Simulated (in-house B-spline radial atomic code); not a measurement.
Orbital energies and mean radii along the 81-electron series, configuration 1s2 2s2 2p6 3s2 3p6 3d10 4s2 4p6 4d10 4f14 5s2 5p6 5d10 5f5/2(1) 6s2. The effective charge is n√(-2ε), a non-relativistic measure. Computed with a B-spline radial code for spherical atoms: Dirac-Hartree-Fock, jj configuration that fills j = l - 1/2 first, finite nuclei.

For ions that NIST doesn't list, the configuration is carried over from the isoelectronic series.

```csv
ion,Z,energy of 4f7/2 (Eh),mean radius of 4f7/2 (bohr),energy of 6s1/2 (Eh),mean radius of 6s1/2 (bohr),energy of 5d3/2 (Eh),mean radius of 5d3/2 (bohr),effective charge of 4f7/2
Cm15+,96,-28.467,0.32851,-10.671,1.1685,-14.827,0.75479,30.182
Bk16+,97,-30.591,0.32232,-11.677,1.133,-16.152,0.73546,31.287
Cf17+,98,?,?,?,?,?,?,?
Es18+,99,-35.033,0.31065,-13.807,1.0684,-18.939,0.69989,33.482
Fm19+,100,-37.351,0.30515,-14.932,1.0389,-20.4,0.68347,34.572
Md20+,101,?,?,?,?,?,?,?
No21+,102,-42.176,0.29474,-17.3,0.98441,-23.459,0.65299,36.737
Lr22+,103,-44.683,0.28982,-18.545,0.95926,-25.056,0.63882,37.814
Rf23+,104,-47.253,0.28506,-19.831,0.93531,-26.697,0.62528,38.886
Db24+,105,?,?,?,?,?,?,?
Sg25+,106,-52.579,0.27604,-22.526,0.89067,-30.115,0.59994,41.019
Bh26+,107,-55.335,0.27175,-23.937,0.86981,-31.89,0.58805,42.08
```

(1) Fill in the row of Cf17+.

(2) Fill in the row of Md20+.

(3) Fill in the row of Db24+.

(4) How does the screening of 4f7/2 change?

## Answers

(1) energy of 4f7/2 (Eh): -32.78; mean radius of 4f7/2 (bohr): 0.31637; energy of 6s1/2 (Eh): -12.723; mean radius of 6s1/2 (bohr): 1.0997; energy of 5d3/2 (Eh): -17.522; mean radius of 5d3/2 (bohr): 0.71719; effective charge of 4f7/2: 32.388.

(2) energy of 4f7/2 (Eh): -39.732; mean radius of 4f7/2 (bohr): 0.29985; energy of 6s1/2 (Eh): -16.096; mean radius of 6s1/2 (bohr): 1.0109; energy of 5d3/2 (Eh): -21.907; mean radius of 5d3/2 (bohr): 0.66786; effective charge of 4f7/2: 35.657.

(3) energy of 4f7/2 (Eh): -49.885; mean radius of 4f7/2 (bohr): 0.28047; energy of 6s1/2 (Eh): -21.158; mean radius of 6s1/2 (bohr): 0.91248; energy of 5d3/2 (Eh): -28.384; mean radius of 5d3/2 (bohr): 0.61233; effective charge of 4f7/2: 39.954.

(4) Z less the effective charge goes from 65.82 at Z = 96 to 64.92 at Z = 107.

Timing: 12 timed runs behind this took 0.91 to 1.6 s of wall time each (median 1.3 s), on one thread (processor not recorded).
